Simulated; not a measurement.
`CC[CH2][SbH2]` + CH₃SH → `CCCSC` + `[SbH3]`  (substitution at a C–Sb bond)

Isolated molecules relaxed with PBE0-D4/def2-TZVP; ΔE leaves out vibrations. CBS: MP2 limit from def2 TZ/QZ plus the TZ coupled-cluster correction, frozen cores. This one scheme is used for every species. Functionals use def2-TZVPP. B3LYP here is the variant with VWN-RPA as its local correlation; programs differ in this. Elements past krypton have def2 core potentials. For Sb outer-core shells are correlated without core-valence functions, which leaves a few kJ/mol of doubt a bond. One conformer a species, not always the lowest.

Problem. Is it downhill or uphill in electronic energy at CCSD(T)/CBS, and by how much? (An estimate is asked.)

Solution. The program gave: Uphill: ΔE = +17.2 kJ/mol.

Problem. What do these levels give: ωB97M-V, PBE, PBE0, B3LYP, CCSD/def2-TZVPP, CCSD(T)/def2-TZVPP? (An estimate is asked.)

Solution. Computed: ωB97M-V 8.9, PBE 9.9, PBE0 9.7, B3LYP 12.7, CCSD/def2-TZVPP 15.2, CCSD(T)/def2-TZVPP 14.9 kJ/mol.

Largest T1 diagnostic among the species: 0.014.

Wall-clock times of runs on species here (4 to 15 atoms): PBE0-D4/def2-TZVPP single point (4 runs), 0.35 to 4.3 s each; CCSD(T)/def2-TZVPP single point (4 runs), 1.4 s to 4.8 min each. They ran on 2 to 4 threads of various Intel Xeon processors (where recorded). Some hosts were shared, so the times are rough. The program was a development build.
